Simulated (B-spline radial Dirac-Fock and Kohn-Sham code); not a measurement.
# Widths and yields of inner-shell holes in U⁶⁺

System: uranium as U⁶⁺ in the configuration 1s2 2s2 2p6 3s2 3p6 3d10 4s2 4p6 4d10 4f14 5s2 5p6 5d10 6s2 6p6.

Method: a relativistic independent-particle model: LDA orbitals of the hole state, radiative multipoles to third order, Auger rates from the Coulomb interaction with a continuum orbital, Dirac-Fock energies. Computed with a B-spline atomic structure program.

Partial widths are in eV. Coster-Kronig decay leaves a hole in the same principal shell; its rates are the weakest part of the model, often 1.5 to 2.5 times too large and more for N holes. Holes without an open Auger channel, or with an unreliable SCF state, are not listed.

```csv
hole,radiative,Auger,Coster-Kronig,total,fluorescence yield,lifetime (fs)
K,90.9,2.06,0,93.0,0.978,0.00708
L1,2.46,2.25,11.6,16.3,?,?
L2,4.24,3.12,1.18,8.54,0.497,0.0771
L3,3.58,4.60,0,8.18,0.438,0.0805
M1,0.117,1.64,17.4,19.1,0.00610,0.0344
M2,0.126,1.75,12.6,14.4,0.00875,0.0456
M3,0.141,2.43,8.19,10.8,0.0131,0.0612
M4,0.177,3.29,0.0122,3.47,0.0509,0.189
M5,0.164,3.51,0,3.68,0.0446,0.179
N1,0.00680,0.424,9.78,10.2,0.000666,0.0644
N2,0.00836,0.464,8.47,8.95,0.000935,0.0736
N3,0.00600,0.527,6.37,6.90,0.000870,0.0954
N4,0.00397,0.627,4.89,5.52,0.000720,0.119
N5,0.00304,0.708,4.44,5.15,0.000591,0.128
N6,0.000126,0.0635,0,0.0637,0.00198,10.3
N7,0.000115,0.0577,0,0.0578,0.00199,11.4
```

Question: What are the fluorescence yield and the lifetime of the L1 hole?

Answer: The yield is the radiative width over the total, 0.151, and the lifetime is ħ/Γ = 0.0404 fs.
